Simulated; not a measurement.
Gas-phase electronic energies from the program, PBE0-D4/def2-TZVP geometries. CCSD(T)/CBS adds triple-zeta CCSD(T) − MP2 to the extrapolated MP2 energy (def2 sets, frozen cores). DFT in def2-TZVPP. B3LYP here is the variant with VWN-RPA as its local correlation; programs differ in this. For Br, Ge outer-core shells are correlated without core-valence functions, which leaves a few kJ/mol of doubt a bond. Scalar relativity is left out up to krypton. Each species was taken in one conformer, which may not be the lowest.

Consider the formal exchange of groups at the Al–C bond: `C=[C](Cl)[AlH][CH3]` + `[GeH3][Br]` → `[CH3][AlH][GeH3]` + `C=C(Cl)Br`.

`C=[C](Cl)[AlH][CH3]`:

Z-matrix (Å, degrees):
```
C
Al 1 1.949
H 1 1.092 2 112.3
H 1 1.095 2 111.1 3 120.7
H 1 1.095 2 111.2 3 -120.8
C 2 1.958 1 117.1 3 179.1
H 2 1.584 1 124.2 3 -1.0
Cl 6 1.750 2 118.1 1 179.9
C 6 1.331 2 123.5 1 -0.1
H 9 1.086 6 119.4 2 -0.0
H 9 1.086 6 123.4 2 -180.0
```

`[GeH3][Br]`:

```xyz
5

Ge   -0.010   -0.190   -0.014
Br    0.112    2.110    0.160
H     0.234   -0.545   -1.484
H    -1.412   -0.604    0.442
H     1.076   -0.771    0.896
```

`[CH3][AlH][GeH3]`:

```xyz
10

C    -0.377   -1.158    1.512
Al   -0.541    0.509    0.512
Ge    0.624    0.797   -1.660
H     0.669   -1.333    1.790
H    -0.975   -1.172    2.426
H    -0.674   -2.013    0.896
H    -1.415    1.719    1.064
H    -0.362    1.103   -2.809
H     1.438   -0.436   -2.103
H     1.612    1.983   -1.629
```

`C=C(Cl)Br`:

Cartesian coordinates in Å:
```
C -0.711 0.331 0.165
C 0.453 -0.209 -0.147
Cl 0.992 -0.398 -1.762
Br 1.653 -0.835 1.160
H -1.013 0.431 1.198
H -1.376 0.680 -0.615
```

```tsv
level	ΔE (kJ/mol)	difference from CCSD(T)/CBS
PBE0-D4	124.2	-6.9
ωB97X-V	134.0	2.9
ωB97M-V	136.6	5.5
r2SCAN	127.8	-3.3
B3LYP	131.4	0.3
HF/def2-TZVPP	164.0	32.9
SCS-MP2/def2-TZVPP	135.0	3.9
HF/def2-QZVPP	164.9	33.8
MP2/def2-QZVPP	134.0	2.9
HF/CBS(def2)	165.0	33.9
CCSD(T)/CBS	131.1	0
```

Largest T1 diagnostic among the species: 0.011.

From PBE to PBE0 (25 % exact exchange), in def2-TZVPP and without D4, ΔE moves by +10.6 kJ/mol. In def2-TZVPP, CCSD(T) changes the Hartree–Fock value by −34.1 kJ/mol (the triples alone add −3.6 kJ/mol) and MP2 changes it by −30.9 kJ/mol.

CCSD(T)/CBS has its own doubt, a few kJ/mol and more with outer-core shells, so smaller differences from it don't rank the levels.

Wall times of runs on species here (5 to 11 atoms): PBE0-D4/def2-TZVPP single point (4 runs), 0.85 to 3.3 s each; B97M-V/def2-TZVPP single point (3 runs), 2.7 to 8 s each; wB97M-V/def2-TZVPP single point (4 runs), 3.5 to 12 s each; PBE0-D4/def2-TZVP relaxation (4 runs), 4.6 to 30 s each; CCSD(T)/def2-TZVPP single point (4 runs), 9.5 s to 2.3 min each; PBE0-D4/def2-TZVP vibrational analysis (3 runs), 21 s to 2 min each. They ran on 2 to 4 threads of Arm Neoverse V1 or Arm Neoverse V2 (where recorded). Some hosts were shared with other jobs. The program was a development build.
